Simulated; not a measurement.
Values are calculated unless marked as measured or tabulated.
Initial-state core-level shifts of the thorium ion Th3+ when its valence configuration changes from [Rn] 5f1. Code: a radial shooting solver on a logarithmic mesh with Libxc functionals. Model: scalar-relativistic Kohn-Sham, r2SCAN, spin-unpolarised, spherical densities, finite nucleus; meta-GGA in the generalised Kohn-Sham scheme; Fermi nuclear charge, rms radius 5.7848 fm. Shifts are changes of the shell-averaged eigenvalues in eV (positive: less bound); the change of the density at the nucleus, which sets a Mossbauer isomer shift, is in e/bohr^3, on a base of 5.725e+06.

valence          1s      4s      4d      5d  density at nucleus
7p1          -7.984  -8.575  -8.558  -7.920              +101.6
6d1          -4.638  -5.185  -5.170  -4.621               +71.2
7s1          -6.732  -7.324  -7.308  -6.700              +334.8
5f0.5 7p0.5  -3.927  -4.212  -4.205  -3.915               +48.4
5f0.5 7s0.5  -3.295  -3.581  -3.575  -3.296              +161.4

Run times: 6 timed runs behind this took 0.17 to 0.21 s of wall time each (median 0.2 s), on one thread (processor not recorded).
